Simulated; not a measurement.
`C[N](C)[Ga]([OH])[F]` + BH₃ → `[BH2][Ga]([OH])[F]` + dimethylamine  (formal exchange of groups at a Ga–N bond)

Isolated molecules relaxed with PBE0-D4/def2-TZVP; ΔE leaves out vibrations. CBS: MP2 limit from def2 TZ/QZ plus the TZ coupled-cluster correction, frozen cores. This one scheme is used for every species. Functionals use def2-TZVPP. For Ga outer-core shells are correlated without core-valence functions, which leaves a few kJ/mol of doubt a bond. Scalar relativity is left out up to krypton. Each species was taken in one conformer, which may not be the lowest.

`C[N](C)[Ga]([OH])[F]`:

Z-matrix (Å, degrees):
```
C
N 1 1.441
H 1 1.099 2 111.3
H 1 1.091 2 110.8 3 -120.1
H 1 1.099 2 111.3 3 119.8
C 2 1.442 1 114.4 3 -60.0
Ga 2 1.794 1 122.9 3 119.8
H 6 1.099 2 111.3 1 60.0
H 6 1.099 2 111.3 1 -59.8
H 6 1.092 2 111.0 1 -179.9
O 7 1.773 2 123.5 1 -179.9
F 7 1.756 2 119.0 1 0.1
H 11 0.960 7 112.9 2 -180.0
```

BH₃:

Cartesian coordinates in Å:
```
B 0.000 0.000 0.000
H -1.072 -0.381 -0.361
H 0.990 -0.466 -0.477
H 0.082 0.846 0.838
```

`[BH2][Ga]([OH])[F]`:

```xyz
7

B    -0.335   -0.717   -1.378
Ga   -0.088    0.268    0.426
O     1.411    0.452    1.365
F    -1.447    1.060    1.232
H    -0.623   -1.874   -1.409
H    -0.203   -0.139   -2.413
H     1.284    0.951    2.176
```

`CNC`:

Z-matrix (Å, degrees):
```
C
N 1 1.445
H 1 1.094 2 109.4
H 1 1.092 2 110.0 3 117.9
H 1 1.104 2 114.0 3 -120.2
C 2 1.445 1 112.8 3 65.3
H 2 1.011 1 109.8 3 -171.9
H 6 1.104 2 114.0 1 54.9
H 6 1.094 2 109.4 1 -65.3
H 6 1.092 2 110.0 1 176.8
```

```csv
level,ΔE (kJ/mol)
PBE0-D4,22.7
ωB97X-V,29.2
PBE0,17.5
MP2/def2-TZVPP,47.2
SCS-MP2/def2-TZVPP,45.3
CCSD/def2-TZVPP,36.8
MP2/CBS(def2),42.7
CCSD/CBS(def2),32.3
```

(1) What does CCSD(T)/CBS give? (Best estimate.)

Largest T1 diagnostic among the species: 0.014.

## Answers

(1) The program gave: +34.0 kJ/mol. The listed levels differ from it by -11.3, -4.8, -16.5, 13.2, 11.3, 2.8, 8.7, -1.7 kJ/mol.

The D4 term adds +9.3 kJ/mol with B3LYP and +5.2 kJ/mol with PBE0; it sums over pairs of atoms, weighted by their polarisabilities, and B3LYP, whose exchange is more repulsive, gets the larger term. In def2-TZVPP, CCSD(T) changes the Hartree–Fock value by +5.4 kJ/mol (the triples alone add +1.7 kJ/mol) and MP2 changes it by +14.1 kJ/mol. From PBE to PBE0 (25 % exact exchange), in def2-TZVPP and without D4, ΔE moves by +5.0 kJ/mol.

B3LYP here is the variant with VWN-RPA as its local correlation; programs differ in this.

CCSD(T)/CBS has its own doubt, a few kJ/mol and more with outer-core shells, so smaller differences from it don't rank the levels.

Wall times of runs on species here (4 to 13 atoms): PBE0-D4/def2-TZVPP single point (4 runs), 0.45 to 2.9 s each on 2 threads, plus one NVIDIA H100 GPU for one of the runs; wB97X-V/def2-TZVPP single point (4 runs), 1.3 to 8.5 s each on 2 threads, plus one NVIDIA H100 GPU for one of the runs; CCSD(T)/def2-TZVPP single point (4 runs), 0.85 to 85 s each on 2 threads, plus one NVIDIA H100 GPU for one of the runs; PBE0-D4/def2-TZVP relaxation (4 runs), 2 to 38 s each on 2 threads, plus one NVIDIA H100 GPU for one of the runs; PBE0-D4/def2-TZVP vibrational analysis (3 runs), 3.5 to 99 s each on 2 threads. They ran on AMD EPYC 7R13 or Arm Neoverse V1 (where recorded). Some hosts and some GPUs were shared with other jobs. The program was a development build.
